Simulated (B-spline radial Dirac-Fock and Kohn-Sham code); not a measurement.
Kohn-Sham estimates against Dirac-Fock for the levels of Cm³³⁺

System: Cm³³⁺, configuration [Kr] 4d10 4f14 5s2 5p1.

The density-functional columns are spherical, spin-unpolarised Dirac-Kohn-Sham results without Breit or QED terms: −ε is minus the orbital energy of the initial state and ΔSCF the difference of two total energies. The reference in the last column comes from Dirac-Fock ΔSCF + Breit + QED. All numbers are from an atomic code on a B-spline grid, in eV; a selection of levels is shown. For the 1s level of heavy atoms much of the gap between ΔSCF and the reference is the Breit and QED part, -855.6 eV here; for other levels the error of the functional can be larger.

| level | LDA −ε | LDA ΔSCF | Dirac-Fock |
| --- | --- | --- | --- |
| 1s | 129299.6 | 130145.4 | 129288.2 |
| 2s | 25372.7 | 25550.6 | 25574.0 |
| 2p1/2 | 24578.4 | 24808.2 | 24697.2 |
| 2p3/2 | 19840.4 | 20017.4 | 20010.9 |
| 3s | 7224.0 | 7288.7 | 7359.4 |
| 3p1/2 | 6854.6 | 6923.9 | 6962.4 |
| 3p3/2 | 5746.9 | 5807.4 | 5857.6 |
| 3d3/2 | 5157.8 | 5228.3 | 5243.6 |
| 3d5/2 | 4937.8 | 5005.4 | 5027.2 |
| 4s | 2583.9 | 2618.9 | 2665.3 |
| 4p1/2 | 2413.3 | 2448.6 | 2482.1 |
| 4p3/2 | 2111.2 | 2143.5 | 2179.0 |
| 4d3/2 | 1838.5 | 1871.4 | 1891.1 |
| 4d5/2 | 1782.8 | 1814.9 | 1835.4 |
| 4f5/2 | 1424.7 | 1458.4 | 1458.1 |
| 4f7/2 | 1409.1 | 1442.5 | 1443.2 |
| 5s | 1242.0 | 1262.1 | 1251.3 |
| 5p | 1101.9 | 1120.4 | 1115.2 |

Values without a named source are computed, but for edge energies of neutral atoms, which are taken from tables.
